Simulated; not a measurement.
Reactions of `[CH3][Ti-]1([OH])([Cl])[O]C=CC=[O+]1`.

Calculated with an electronic-structure code (gas phase, PBE0-D4/def2-TZVP geometries, no zero-point term in ΔE). CCSD(T)/CBS is the MP2 limit (def2-TZVPP, def2-QZVPP) plus CCSD(T) − MP2 in def2-TZVPP, frozen cores. This one scheme is used for every species. Double bonds are as drawn, so ΔE can hold a change between cis and trans. DFT in def2-TZVPP. Elements past krypton have def2 core potentials. For Mg, Sn, Ti outer-core shells are correlated without core-valence functions, which leaves a few kJ/mol of doubt a bond. Scalar relativity is left out up to krypton. One conformer a species, not always the lowest.

```json
{"reaction": "`[CH3][Ti-]1([OH])([Cl])[O]C=CC=[O+]1` + H–F → `[CH3][Ti-]1([F])([Cl])[O]C=CC=[O+]1` + H₂O", "CCSD(T)/CBS(def2) (kJ/mol)": "-43"}
{"reaction": "`[CH3][Ti-]1([OH])([Cl])[O]C=CC=[O+]1` + `[OH][Sn][F]` → `[F][Sn-]1[O]C=CC=[O+]1` + `[CH3][Ti]([OH])([OH])[Cl]`", "CCSD(T)/CBS(def2) (kJ/mol)": "-44"}
{"reaction": "`[CH3][Ti-]1([OH])([Cl])[O]C=CC=[O+]1` + `[OH][Mg][Cl]` → `[Cl][Mg-]1[O]C=CC=[O+]1` + `[CH3][Ti]([OH])([OH])[Cl]`", "CCSD(T)/CBS(def2) (kJ/mol)": "?"}
{"reaction": "`[CH3][Ti-]1([OH])([Cl])[O]C=CC=[O+]1` + HCl → `[CH3][Ti]([OH])([Cl])[Cl]` + `O=C/C=C\\O`", "CCSD(T)/CBS(def2) (kJ/mol)": "17"}
{"reaction": "`[CH3][Ti-]1([OH])([Cl])[O]C=CC=[O+]1` + H₂O → `[CH3][Ti]([OH])([OH])[Cl]` + `O=C/C=C\\O`", "CCSD(T)/CBS(def2) (kJ/mol)": "48"}
{"reaction": "`[CH3][Ti-]1([OH])([Cl])[O]C=CC=[O+]1` + H₂O → `[CH3][Ti-]1([OH])([OH])[O]C=CC=[O+]1` + HCl", "CCSD(T)/CBS(def2) (kJ/mol)": "?"}
{"reaction": "`[CH3][Ti-]1([OH])([Cl])[O]C=CC=[O+]1` + H–F → `[CH3][Ti]([OH])([F])[Cl]` + `O=C/C=C\\O`", "CCSD(T)/CBS(def2) (kJ/mol)": "?"}
{"reaction": "`[CH3][Ti-]1([OH])([Cl])[O]C=CC=[O+]1` + H–F → `[CH3][Ti-]1([OH])([F])[O]C=CC=[O+]1` + HCl", "CCSD(T)/CBS(def2) (kJ/mol)": "-11"}
{"reaction": "`[CH3][Ti-]1([OH])([Cl])[O]C=CC=[O+]1` + HCl → `[CH3][Ti-]1([Cl])([Cl])[O]C=CC=[O+]1` + H₂O", "CCSD(T)/CBS(def2) (kJ/mol)": "-29"}
```

Fill in the missing values. (An estimate is asked.)

The program gave: `[CH3][Ti-]1([OH])([Cl])[O]C=CC=[O+]1` + `[OH][Mg][Cl]` → `[Cl][Mg-]1[O]C=CC=[O+]1` + `[CH3][Ti]([OH])([OH])[Cl]`: -103.8 kJ/mol; `[CH3][Ti-]1([OH])([Cl])[O]C=CC=[O+]1` + H₂O → `[CH3][Ti-]1([OH])([OH])[O]C=CC=[O+]1` + HCl: +37.3 kJ/mol; `[CH3][Ti-]1([OH])([Cl])[O]C=CC=[O+]1` + H–F → `[CH3][Ti]([OH])([F])[Cl]` + `O=C/C=C\O`: +8.0 kJ/mol.

Largest T1 diagnostic: 0.023, for `[CH3][Ti-]1([OH])([OH])[O]C=CC=[O+]1`.

Wall times of runs on species here (2 to 17 atoms): CCSD(T)/def2-QZVPP single point (5 runs), 0.75 to 86 s each on 2 to 4 threads; MP2/def2-QZVPP single point (11 runs), 7 to 39 s each on 2 to 5 threads, plus one NVIDIA H100 GPU for 5 of the runs; PBE0-D4/def2-TZVP relaxation (16 runs), 0.65 s to 4.6 min each on 2 to 5 threads, plus one NVIDIA H100 GPU for 5 of the runs; PBE0-D4/def2-TZVP vibrational analysis (15 runs), 0.8 s to 5 min each on 2 to 5 threads, plus one NVIDIA H100 GPU for 4 of the runs. They ran on various AMD EPYC, Arm Neoverse and Intel Xeon processors (where recorded). Some hosts and some GPUs were shared, so the times are rough. The program was a development build.
